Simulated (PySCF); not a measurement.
## Deuteron quadrupole couplings in `[SiH3]O[SiH2]O[SiH2]n1ccnc1`

Species: C3H10N2O2Si3.
Z-matrix (Å and degrees, PBE0-D3(BJ)/def2-SVP geometry), rows numbered from 1:
```
Si
O   1  1.6589
Si  2  1.6325  1  168.78
O   3  1.6606  2  110.53  1    -0.86
Si  4  1.6395  3  150.12  2     3.34
N   5  1.7745  4  109.40  3   -24.00
C   6  1.3837  5  127.24  4   -54.54
C   7  1.3721  6  106.09  5  -179.77
N   8  1.3687  7  110.40  6     0.01
C   9  1.3057  8  105.37  7    -0.09
H   1  1.4904  2  109.57  3    97.92
H   1  1.4930  2  107.92  3  -143.53
H   1  1.4888  2  109.90  3   -24.25
H   3  1.4861  2  109.76  1   117.87
H   3  1.4862  2  109.65  1  -118.97
H   5  1.4854  4  112.74  3    91.98
H   5  1.4836  4  108.22  3  -143.10
H   7  1.0881  6  122.17  5     0.05
H   8  1.0895  7  127.76  6  -179.81
H  10  1.0909  6  121.65  5    -0.51
```

Level: PBE0/pcSseg-1 (PySCF, non-relativistic); Q(2H) = 0.00286 b; rigid geometry, the same for H and D, with no vibrational averaging.

Question: Rank these positions by the coupling χzz of a deuteron there, largest first.
A. H20 (aromatic hydrogen)
B. H19 (aromatic hydrogen)
C. H12 (Si–H hydrogen)

Answer: B (209 kHz), A (204 kHz), C (92 kHz).

Question: Give the electric field gradient Vzz (the principal value of largest size), its asymmetry and the 2H coupling at each hydrogen.

Answer: 
```
atom  bonded to  bond length (Å)  Vzz (au)     η  χzz (kHz)
 H11        Si1            1.490    0.1399  0.05         94
 H12        Si1            1.493    0.1376  0.04         92
 H13        Si1            1.489    0.1374  0.05         92
 H14        Si3            1.486    0.1388  0.00         93
 H15        Si3            1.486    0.1387  0.01         93
 H16        Si5            1.485    0.1386  0.03         93
 H17        Si5            1.484    0.1407  0.01         95
 H18         C7            1.088    0.3137  0.12        211
 H19         C8            1.090    0.3111  0.08        209
 H20        C10            1.091    0.3043  0.10        204
```

Question: Average by the element that carries the hydrogen.

Answer: on Si: 93 kHz over 7 positions, mean bond length 1.488 Å; on C: 208 kHz over 3 positions, mean bond length 1.089 Å.

Question: How does χzz go with the bond length over the 7 Si–H bonds?

Answer: A straight-line fit has a slope of -1.3 kHz for each 0.01 Å, with a correlation coefficient of -0.53, over lengths from 1.484 to 1.493 Å.

One conformer (not necessarily the lowest) at the PBE0-D3(BJ)/def2-SVP geometry, without solvent, vibrations or thermal averaging. These gradients aren't converged with respect to the basis.

These values come from a run that also computed NMR shieldings. Hardware: one thread of an Arm Neoverse V1, no GPU, on a shared host. Cost: 56 s.
